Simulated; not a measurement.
Trial structure: H9Si4 (intended: SMILES [SiH2][SiH2][SiH2][SiH3]), bond Si3-H10 stretched by 0.9 A.

```xyz
13

Si     2.8816     1.1720     0.5455
Si     0.8695     0.9469    -0.4945
Si    -0.3650    -0.9246     0.1175
Si    -2.6585    -0.8357    -0.1496
H      3.7751     0.0067     0.6178
H      3.7731     2.3158     0.3407
H      0.0950     2.1635    -0.1645
H      0.9155     1.0006    -1.9733
H      0.1880    -2.0944    -0.5873
H      0.1556    -1.3708     2.3902
H     -3.3772    -0.9661     1.1215
H     -3.0591     0.4529    -0.7217
H     -3.1937    -1.8668    -1.0425
```
Charge 0, spin multiplicity 2.

Level of theory: PBE0/def2-TZVP, unrestricted as run.

After 34 energy evaluations the energy has fallen by 57.8 kcal/mol and the intended bonds are there. Against the start: Newly counted as bonds: Si3–H10 (2.37 → 1.49 Å). The end point (C1): minimum.

Final geometry:
Bond lengths (Å): Si1–Si2 2.326, Si1–H5 1.488, Si1–H6 1.489, Si2–Si3 2.342, Si2–H7 1.490, Si2–H8 1.493, Si3–Si4 2.341, Si3–H9 1.491, Si3–H10 1.490, Si4–H11 1.488, Si4–H12 1.488, Si4–H13 1.488; angles (°): Si2–Si1–H5 114.0, Si2–Si1–H6 115.5, H5–Si1–H6 110.0, Si1–Si2–Si3 110.3, Si1–Si2–H7 108.4, Si1–Si2–H8 112.0, Si3–Si2–H7 109.4, Si3–Si2–H8 109.1, H7–Si2–H8 107.6, Si2–Si3–Si4 111.4, Si2–Si3–H9 109.1, Si2–Si3–H10 109.1, Si4–Si3–H9 109.5, Si4–Si3–H10 109.7, H9–Si3–H10 107.9, Si3–Si4–H11 109.9, Si3–Si4–H12 109.9, Si3–Si4–H13 111.0, H11–Si4–H12 108.6, H11–Si4–H13 108.7, H12–Si4–H13 108.7.

At the end point <S²> = 0.75. Bonds are judged by distance (1.2 times the sum of covalent radii, 1.32 for bridging hydrogen, 1.5 where pieces are held stiffly; atoms across a flat four-ring of two O, N, S or halogen bridges, and doubly bridged s-block atoms, are not joined).
